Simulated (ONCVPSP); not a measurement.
# Scattering properties, ONCV potential for beryllium

| Quantity | Value |
| --- | --- |
| Element | Be |
| Generator | ONCVPSP 4.0.1 |
| Type | optimised norm-conserving Vanderbilt (ONCV) |
| Functional | LDA (Perdew-Zunger) |
| Relativity | scalar-relativistic |
| Frozen core | [He] |
| Valence charge | 2 |
| Reference configuration | 2s2 |
| Partial waves | 2s: rc 1.85 bohr, ncon 4, nbas 7, qcut 4.4 1/bohr, 3 projectors, debl 1.4 Ha; p scattering state at 0.05 Ha: rc 1.50 bohr, ncon 3, nbas 7, qcut 6 1/bohr, 2 projectors, debl 1.8 Ha; d scattering state at 0.34 Ha: rc 1.95 bohr, ncon 3, nbas 7, qcut 5 1/bohr, 1 projector |
| Local potential | polynomial inside 1.40 bohr (lpopt 5, dvloc0 -1 Ha) |
| Core correction | polynomial model core, fcfact 0.4 |

The phase is arctan(r·R′/R) of the radial function R(r), unwrapped; energies in Ha, scanned from -2 to 5 Ha. A pole is an energy at which the radial function vanishes at the test radius. The pseudo phase is shifted by a multiple of π to meet the all-electron one at the reference energy, and phase errors are pseudo minus all-electron; the curves can meet again beyond the range given. Levels narrower than the energy grid can be missing from the lists of poles.

```csv
channel,radius (bohr),reference energy (Ha),"poles, all-electron","poles, pseudo",unbroken range about the reference energy with phases within 0.05 rad,phase error 1 Ha above the reference energy (rad)
s,1.88,-0.21,1.48,1.48,the whole range,-0.000
p,1.52,0.05,2.00,2.00,below 4.4,+0.000
d,1.98,0.34,3.03,3.07,below 4.4,+0.001
```

Phases in the d channel:

```
E (Ha)  all-electron  pseudo
 -1.98         1.278   1.278
 -1.80         1.264   1.264
 -1.62         1.248   1.248
 -1.44         1.229   1.229
 -1.26         1.208   1.208
 -1.08         1.183   1.183
 -0.90         1.153   1.154
 -0.72         1.117   1.118
 -0.54         1.073   1.073
 -0.36         1.016   1.016
 -0.18         0.942   0.943
  0.00         0.843   0.843
  0.18         0.705   0.705
  0.36         0.508   0.508
  0.54         0.234   0.234
  0.72        -0.111  -0.111
  0.90        -0.463  -0.463
  1.08        -0.752  -0.751
  1.26        -0.962  -0.961
  1.44        -1.110  -1.109
  1.62        -1.217  -1.215
  1.80        -1.297  -1.295
  1.98        -1.359  -1.357
  2.16        -1.409  -1.407
  2.34        -1.451  -1.448
  2.52        -1.487  -1.484
  2.70        -1.519  -1.515
  2.88        -1.548  -1.543
  3.06        -1.576  -1.570
  3.24        -1.602  -1.595
  3.42        -1.629  -1.621
  3.60        -1.658  -1.647
  3.78        -1.689  -1.675
  3.96        -1.724  -1.705
  4.14        -1.766  -1.740
  4.32        -1.818  -1.781
  4.50        -1.888  -1.833
  4.68        -1.990  -1.902
  4.86        -2.153  -1.999
```

Timing: the ONCVPSP run behind this needed 1.8 s of wall time on one thread (processor not recorded).
